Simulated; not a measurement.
[closo-1-(Me)B6H5]2- (CH₈B₆²⁻), 15 atoms. Hardware: 4 threads of Intel Xeon on a shared host.

Correlated methods freeze 7 core orbitals. A multiply charged anion in the gas phase is held together partly by the finite basis.

Task: How many basis functions does each of these runs have, and roughly what does it cost? PBE-D4/def2-SVPD, charge -2 singlet, energy, from earlier orbitals; ωB97X-V/def2-TZVPD, charge -2 singlet, energy, from earlier orbitals; CCSD(T)/def2-SVPD, charge -2 singlet, energy, from earlier orbitals; r2SCANh-D4/def2-TZVPD, charge -2 singlet, energy and forces, from earlier orbitals; PBE0-D4/def2-TZVPD, charge -2 singlet, energy, from earlier orbitals; PBE-D4/def2-TZVPD, charge -2 triplet at the geometry of the charge -2 singlet, energy; MP2/def2-TZVPD, charge -2 singlet, energy, from earlier orbitals; PBE0-D4/def2-SVPD, charge -2 singlet, energy, from earlier orbitals; RPA@PBE/def2-TZVPD, charge -2 singlet, energy, from earlier orbitals; r2SCAN-D4/def2-SVPD, charge -2 singlet, relaxation, 4 steps; PBE-D4/def2-TZVPD, charge -2 singlet, energy, from earlier orbitals; r2SCAN-D4/def2-TZVPD, charge -2 singlet, energy, from earlier orbitals.

Result: Other jobs shared the machine, so times can vary by a factor of up to 3. A dash marks memory too small to be measured apart from the calling script's.

```json
{"run": "PBE-D4/def2-SVPD, charge -2 singlet, energy, from earlier orbitals", "functions": "204", "fitting or Cholesky vectors": "1635", "wall time": "4.7 s", "peak host memory (GiB)": "–"}
{"run": "PBE0-D4/def2-SVPD, charge -2 singlet, energy, from earlier orbitals", "functions": "204", "fitting or Cholesky vectors": "1635", "wall time": "5.5 s", "peak host memory (GiB)": "–"}
{"run": "PBE-D4/def2-TZVPD, charge -2 singlet, energy, from earlier orbitals", "functions": "331", "fitting or Cholesky vectors": "1572", "wall time": "9 s", "peak host memory (GiB)": "–"}
{"run": "PBE0-D4/def2-TZVPD, charge -2 singlet, energy, from earlier orbitals", "functions": "331", "fitting or Cholesky vectors": "1572", "wall time": "14 s", "peak host memory (GiB)": "0.96"}
{"run": "r2SCAN-D4/def2-TZVPD, charge -2 singlet, energy, from earlier orbitals", "functions": "331", "fitting or Cholesky vectors": "1572", "wall time": "15 s", "peak host memory (GiB)": "–"}
{"run": "MP2/def2-TZVPD, charge -2 singlet, energy, from earlier orbitals", "functions": "331", "fitting or Cholesky vectors": "2191", "wall time": "19 s", "peak host memory (GiB)": "1.5"}
{"run": "RPA@PBE/def2-TZVPD, charge -2 singlet, energy, from earlier orbitals", "functions": "331", "fitting or Cholesky vectors": "2191", "wall time": "24 s", "peak host memory (GiB)": "1.6"}
{"run": "r2SCAN-D4/def2-SVPD, charge -2 singlet, relaxation, 4 steps", "functions": "204", "fitting or Cholesky vectors": "1635", "wall time": "27 s", "peak host memory (GiB)": "–"}
{"run": "r2SCANh-D4/def2-TZVPD, charge -2 singlet, energy and forces, from earlier orbitals", "functions": "331", "fitting or Cholesky vectors": "1572", "wall time": "28 s", "peak host memory (GiB)": "1.3"}
{"run": "ωB97X-V/def2-TZVPD, charge -2 singlet, energy, from earlier orbitals", "functions": "331", "fitting or Cholesky vectors": "1572", "wall time": "34 s", "peak host memory (GiB)": "1.3"}
{"run": "CCSD(T)/def2-SVPD, charge -2 singlet, energy, from earlier orbitals", "functions": "204", "fitting or Cholesky vectors": "2028", "wall time": "95 s", "peak host memory (GiB)": "3.5"}
{"run": "PBE-D4/def2-TZVPD, charge -2 triplet at the geometry of the charge -2 singlet, energy", "functions": "331", "fitting or Cholesky vectors": "2310", "wall time": "2.5 min", "peak host memory (GiB)": "1.8"}
```
